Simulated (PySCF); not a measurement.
H9Si4, charge +1, singlet, at a GFN2-xTB geometry (a state made from the parent by changing its charge), atoms displaced at random by about 0.08 Å a coordinate; DF-HF/6-31G, gradient (PySCF).

The PySCF input:
```python
from pyscf import gto, scf

mol = gto.M(
    atom='''
Si    0.004080    2.130080    0.161978
Si   -0.097759   -0.045619   -0.515101
Si   -1.927926   -1.133541    0.255982
Si    2.143679   -0.767188   -0.064809
H    -0.316234    3.422063   -0.564333
H    -0.084906    2.585970    1.479184
H    -0.291267    0.119767   -2.054473
H    -2.075582   -2.467884   -0.235388
H    -3.321394   -0.318828    0.110967
H    -1.766037   -1.315064    1.829315
H     2.301994   -2.263767   -0.594453
H     3.128966    0.053319   -0.741428
H     2.204649   -0.964577    1.409144
''',
    basis='6-31g',
    charge=1,
    spin=0,
    verbose=4,
)

mf = scf.RHF(mol)
mf = mf.density_fit(auxbasis='def2-universal-jkfit')
mf.kernel()
g = mf.nuc_grad_method()
grad = g.kernel()
```

Question: What does PySCF print? Leave out banner, timings and long lists.

Answer: 
```
PySCF version 2.14.0

[INPUT] verbose = 4
[INPUT] num. atoms = 13
[INPUT] num. electrons = 64
[INPUT] charge = 1
[INPUT] spin (= nelec alpha-beta = 2S) = 0
[INPUT] symmetry False subgroup None
[INPUT] Mole.unit = angstrom
[INPUT] Symbol           X                Y                Z      unit          X                Y                Z       unit  Magmom
[INPUT]  1 Si     0.004080000000   2.130080000000   0.161978000000 AA    0.007710082588   4.025267823414   0.306094058205 Bohr   0.0
[INPUT]  2 Si    -0.097759000000  -0.045619000000  -0.515101000000 AA   -0.184737736211  -0.086207416077  -0.973399816490 Bohr   0.0
[INPUT]  3 Si    -1.927926000000  -1.133541000000   0.255982000000 AA   -3.643252128428  -2.142082040966   0.483735872818 Bohr   0.0
[INPUT]  4 Si     2.143679000000  -0.767188000000  -0.064809000000 AA    4.050966208982  -1.449775206053  -0.122471260407 Bohr   0.0
[INPUT]  5 H     -0.316234000000   3.422063000000  -0.564333000000 AA   -0.597595651276   6.466761851007  -1.066434813054 Bohr   0.0
[INPUT]  6 H     -0.084906000000   2.585970000000   1.479184000000 AA   -0.160449086332   4.886775066342   2.795252647839 Bohr   0.0
[INPUT]  7 H     -0.291267000000   0.119767000000  -2.054473000000 AA   -0.550414859124   0.226326828761  -3.882391300314 Bohr   0.0
[INPUT]  8 H     -2.075582000000  -2.467884000000  -0.235388000000 AA   -3.922281529077  -4.663624867196  -0.444818853009 Bohr   0.0
[INPUT]  9 H     -3.321394000000  -0.318828000000   0.110967000000 AA   -6.276525011774  -0.602497600843   0.209697238865 Bohr   0.0
[INPUT] 10 H     -1.766037000000  -1.315064000000   1.829315000000 AA   -3.337326255849  -2.485110796275   3.456904345559 Bohr   0.0
[INPUT] 11 H      2.301994000000  -2.263767000000  -0.594453000000 AA    4.350138200392  -4.277899639828  -1.123353363926 Bohr   0.0
[INPUT] 12 H      3.128966000000   0.053319000000  -0.741428000000 AA    5.912888793076   0.100758307236  -1.401095861084 Bohr   0.0
[INPUT] 13 H      2.204649000000  -0.964577000000   1.409144000000 AA    4.166182810796  -1.822786356055   2.662896230074 Bohr   0.0

nuclear repulsion = 316.31650949349
number of shells = 46
number of NR pGTOs = 220
number of NR cGTOs = 70
basis = 6-31g
ecp = {}

******** <class 'pyscf.df.df_jk.DFRHF'> ********
method = DFRHF
initial guess = minao
damping factor = 0
level_shift factor = 0
DIIS = <class 'pyscf.scf.diis.CDIIS'>
diis_start_cycle = 1
diis_space = 8
diis_damp = 0
SCF conv_tol = 1e-09
SCF conv_tol_grad = None
SCF max_cycles = 50
direct_scf = False
Set gradient conv threshold to 3.16228e-05
Initial guess from minao.
******** <class 'pyscf.df.df.DF'> ********
auxbasis = def2-universal-jkfit
init E= -1160.30078169063
  HOMO = -0.27311094315554  LUMO = -0.0872739644587583  gap/eV = 5.05688
cycle= 1 E= -1160.32383238214  delta_E= -0.0231  |g|= 0.368  |ddm|= 2.84
  HOMO = -0.592814382561636  LUMO = -0.290216915114229  gap/eV = 8.23410
cycle= 2 E= -1160.39845211686  delta_E= -0.0746  |g|= 0.0896  |ddm|= 0.97
  HOMO = -0.54952009004411  LUMO = -0.221259511174549  gap/eV = 8.93243
cycle= 3 E= -1160.40281902141  delta_E= -0.00437  |g|= 0.0233  |ddm|= 0.228
  HOMO = -0.556241440694631  LUMO = -0.220227358136228  gap/eV = 9.14341
cycle= 4 E= -1160.40329281348  delta_E= -0.000474  |g|= 0.00564  |ddm|= 0.0782
  HOMO = -0.556094090731749  LUMO = -0.221285667744327  gap/eV = 9.11060
cycle= 5 E= -1160.4033284542  delta_E= -3.56e-05  |g|= 0.00197  |ddm|= 0.0216
  HOMO = -0.556453966912458  LUMO = -0.221048332444395  gap/eV = 9.12685
cycle= 6 E= -1160.40333606597  delta_E= -7.61e-06  |g|= 0.000642  |ddm|= 0.00991
  HOMO = -0.556433566930172  LUMO = -0.221009003974992  gap/eV = 9.12737
cycle= 7 E= -1160.40333697594  delta_E= -9.1e-07  |g|= 0.000167  |ddm|= 0.00417
  HOMO = -0.556437221371772  LUMO = -0.220985795278253  gap/eV = 9.12810
cycle= 8 E= -1160.40333703326  delta_E= -5.73e-08  |g|= 6.04e-05  |ddm|= 0.000945
  HOMO = -0.556439295800764  LUMO = -0.220994399955867  gap/eV = 9.12792
cycle= 9 E= -1160.40333704145  delta_E= -8.18e-09  |g|= 1.8e-05  |ddm|= 0.000339
  HOMO = -0.556438969149193  LUMO = -0.220995137056741  gap/eV = 9.12789
cycle= 10 E= -1160.40333704217  delta_E= -7.18e-10  |g|= 5.5e-06  |ddm|= 8.84e-05
  HOMO = -0.556439005328901  LUMO = -0.220994292291337  gap/eV = 9.12792
Extra cycle  E= -1160.40333704221  delta_E= -4.32e-11  |g|= 2.97e-06  |ddm|= 1.88e-05
converged SCF energy = -1160.40333704221

******** <class 'pyscf.df.grad.rhf.Gradients'> for <class 'pyscf.df.df_jk.DFRHF'> ********
unit = Eh/Bohr
--------------- DFRHF gradients ---------------
         x                y                z
0 Si     0.0296832510    -0.0328852514     0.0278907432
1 Si    -0.0268073725     0.0011907051     0.0532627290
2 Si     0.0595514188    -0.0121965194    -0.0668414891
3 Si     0.0038870234     0.0647031386     0.0017250365
4 H    -0.0103292309     0.0133675197     0.0059190570
5 H    -0.0072377189    -0.0044053932    -0.0431532057
6 H    -0.0054958704    -0.0000366920    -0.0213144571
7 H    -0.0027575652     0.0176246062     0.0165062895
8 H    -0.0355074937     0.0146043743     0.0026050555
9 H    -0.0000171860    -0.0064660654     0.0284249359
10 H     0.0065384490    -0.0310335792    -0.0054300368
11 H    -0.0069195686    -0.0134449355     0.0007861840
12 H    -0.0045881361    -0.0110219078    -0.0003808418
----------------------------------------------
```
